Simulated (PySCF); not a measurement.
Isomers C4H9N3Si:

A. SMILES Cc1nn(C)nc1[SiH3]
B. SMILES C([Si](C(=C)C)(N)N)#N
C. `CCn1nncc1[SiH3]`
D. `CCn1ncc([SiH3])n1`
E. SMILES c1([SiH3])cn(CC)nn1

Spectrum 1. $^{1}$H NMR (400 MHz, computed): δ 7.78 (s, 1H), 4.58 (q, 2H), 4.55 (s, 3H), 1.46 (t, 3H). $^{13}$C{$^{1}$H} NMR (computed): δ 146.6 (CH), 140.2 (C), 51.4 (CH2), 19.5 (CH3).

Spectrum 2. $^{1}$H NMR (400 MHz, computed): δ 4.49 (s, 3H), 4.20 (s, 3H), 2.55 (s, 3H). $^{13}$C{$^{1}$H} NMR (computed): δ 157.6 (C), 137.7 (C), 41.2 (CH3), 13.6 (CH3).

Spectrum 3. $^{1}$H NMR (400 MHz, computed): δ 7.95 (s, 1H), 4.64 (q, 2H), 4.61 (s, 3H), 1.47 (t, 3H). $^{13}$C{$^{1}$H} NMR (computed): δ 148.5 (CH), 127.0 (C), 46.6 (CH2), 20.0 (CH3).

Spectrum 4. $^{1}$H NMR (400 MHz, computed): δ 7.74 (s, 1H), 4.62 (s, 3H), 4.56 (q, 2H), 1.48 (t, 3H). $^{13}$C{$^{1}$H} NMR (computed): δ 140.3 (C), 136.2 (CH), 46.0 (CH2), 20.8 (CH3).

Spectrum 5. $^{1}$H NMR (400 MHz, computed): δ 6.15 (m, 1H), 6.10 (m, 1H), 2.02 (s, 3H), 0.75 (br s, 4H). $^{13}$C{$^{1}$H} NMR (computed): δ 151.6 (C), 137.8 (CH2), 126.4 (C), 24.2 (CH3).

Calculated, not measured (PySCF 2.14): geometry: GFN2-xTB, NMR shieldings at PBE0/pcSseg-1/GIAO. Relativity neglected, one computed conformer, no solvent model, equivalent nuclei averaged.

References, each an isolated molecule treated in the same way: $^{1}$H and $^{13}$C against TMS. Where no couplings were computed, multiplicities follow the n + 1 count of equivalent neighbours, and m marks all less simple cases (inequivalent or close neighbours, rings, F or P nearby). Shifts are as computed. Against solution values, carbons near 30 ppm lie about +3 ppm off and those near 130 ppm about +5 ppm. Of 1211 compounds with measured shifts, 218 miss one by over three times the rms of a fit or turn the order of signals round; such compounds aren't used in these exercises. OH and NH positions are gas-phase values without hydrogen bonding to other molecules.

Problem. Match each spectrum to its structure.

Solution. 1–D, 2–A, 3–C, 4–E, 5–B.

- Spectrum 1 (D): 4 $^{13}$C signals; δC 146.6 is an aromatic CH next to a ring nitrogen; δC 51.4 is an sp3 CH2 bonded to N.
- Spectrum 2 (A): 4 $^{13}$C signals; δC 41.2 is a methyl carbon bonded to N; δC 13.6 is a methyl carbon on an aromatic ring.
- Spectrum 3 (C): 4 $^{13}$C signals; δC 148.5 is an aromatic CH next to a ring nitrogen; δC 46.6 is an sp3 CH2 bonded to N.
- Spectrum 4 (E): 4 $^{13}$C signals; δC 46.0 is an sp3 CH2 bonded to N; δC 20.8 is a methyl carbon.
- Spectrum 5 (B): 4 $^{13}$C signals; δC 151.6 is a fully substituted alkene carbon; δC 137.8 is a terminal =CH2 carbon.

Run times: 5 timed runs behind this (PBE0/pcSseg-1 NMR shielding; inputs of 17 atoms) took 22 to 75 s of wall time each (median 31 s), on one thread of Arm Neoverse V1 or Arm Neoverse V2 (where recorded). Some hosts were shared with other jobs.
